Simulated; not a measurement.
System: GeH₂Cl, charge 0, doublet. GeH2Cl (SMILES [Cl][GeH2], doublet).
B3LYP-D3(BJ)/def2-TZVP minimum from the program:
```xyz
4

Ge     0.5929    -0.3892     0.0262
Cl    -1.1760     0.8801    -0.0570
H      0.4925    -1.1946     1.3483
H      0.5271    -1.3145    -1.2172
```
Charge 0, spin multiplicity 2.

Total energies in hartree. Open shells are spin-unrestricted; no spin-orbit coupling. Cores are frozen in correlated methods (noble-gas shells, and filled d and f shells in the p block). No relativity. Where a partner has so few electrons that a lower coupled-cluster level is exact, that level stands in.

| species | HF/def2-TZVPP | CCSD(T)/def2-TZVPP | HF/def2-QZVPP | CCSD(T)/def2-QZVPP | CCSDT(Q)/def2-TZVPP |
|---|---|---|---|---|---|
| 1: GeH2Cl (SMILES [Cl][GeH2], doublet) | -2536.05270 | -2536.38869 | -2536.10796 | -2536.47064 | -2536.39031 |
| 2: Ge (triplet) | -2075.32100 | -2075.38759 | -2075.36298 | -2075.43218 | -2075.38813 |
| 3: Cl (doublet) | -459.47685 | -459.66464 | -459.48954 | -459.69535 | -459.66548 |
| 4: H (doublet) | -0.49981 | -0.49981 | -0.49998 | -0.49998 | -0.49981 |

Problem. Work out the atomisation energy (electronic, to ground-state atoms) in kcal/mol: take Hartree-Fock from def2-QZVPP, extrapolate the CCSD(T) correlation energy as X^-3 (X = 3, 4), and add CCSDT(Q) - CCSD(T) in def2-TZVPP. 1 hartree = 627.51 kcal/mol.

Solution. 
Species 1: correlation (64·(-0.36268) - 27·(-0.33599))/37 = -0.38216; step -0.00162; E1 = -2536.10796 + (-0.38216) + (-0.00162) = -2536.49174
Species 2: correlation (64·(-0.06920) - 27·(-0.06659))/37 = -0.07110; step -0.00054; E2 = -2075.36298 + (-0.07110) + (-0.00054) = -2075.43462
Species 3: correlation (64·(-0.20581) - 27·(-0.18779))/37 = -0.21896; step -0.00084; E3 = -459.48954 + (-0.21896) + (-0.00084) = -459.70934
Species 4: correlation (64·(0.00000) - 27·(0.00000))/37 = 0.00000; step +0.00000; E4 = -0.49998 + (0.00000) + (+0.00000) = -0.49998
-1·E1 +1·E2 +1·E3 +2·E4 = 0.34782 hartree = 218.3 kcal/mol.
